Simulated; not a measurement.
Starting geometry of a relaxation: C3H9Ge (intended: SMILES C[C](C)[GeH3]), torsions set: C1-C2-C3-H8 = 60 deg, C1-C2-Ge4-H11 = 0 deg.

```xyz
13

C     -0.4383     1.5079    -0.0107
C     -0.1402     0.0542    -0.0199
C     -1.2891    -0.8827     0.1099
Ge     1.6619    -0.6063    -0.1164
H     -1.2065     1.7615    -0.7450
H     -0.8247     1.8268     0.9629
H      0.4546     2.0900    -0.2311
H     -2.0039    -0.7502    -0.7056
H     -0.9470    -1.9144     0.1258
H     -1.8368    -0.7048     1.0433
H      2.6390     0.5294    -0.1763
H      2.0754    -1.4254     1.0762
H      1.8554    -1.4859    -1.3129
```
Charge 0, spin multiplicity 2.

**Question.** Describe the outcome of relaxing it with B3LYP (VWN5)/def2-TZVP, unrestricted.

**Answer.** After 34 energy evaluations the energy has fallen by 2.01 kcal/mol and the intended bonds are there. The end point (Cs): minimum. The set torsions now read 52, -34°.

Final geometry:
Bonds (Å): C1–C2 1.494, C1–H5 1.098, C1–H6 1.101, C1–H7 1.091, C2–C3 1.494, C2–Ge4 1.940, C3–H8 1.098, C3–H9 1.091, C3–H10 1.101, Ge4–H11 1.543, Ge4–H12 1.550, Ge4–H13 1.542; angles (°): C2–C1–H5 111.1, C2–C1–H6 111.3, C2–C1–H7 113.2, H5–C1–H6 105.9, H5–C1–H7 107.8, H6–C1–H7 107.3, C1–C2–C3 117.0, C1–C2–Ge4 121.2, C3–C2–Ge4 121.3, C2–C3–H8 111.1, C2–C3–H9 113.1, C2–C3–H10 111.3, H8–C3–H9 107.8, H8–C3–H10 105.9, H9–C3–H10 107.3, C2–Ge4–H11 110.0, C2–Ge4–H12 112.2, C2–Ge4–H13 109.9, H11–Ge4–H12 107.4, H11–Ge4–H13 109.8, H12–Ge4–H13 107.5.

At the end point <S²> = 0.75. Bonds are judged by distance (1.2 times the sum of covalent radii, 1.32 for bridging hydrogen, 1.5 where pieces are held stiffly; atoms across a flat four-ring of two O, N, S or halogen bridges, and doubly bridged s-block atoms, are not joined).
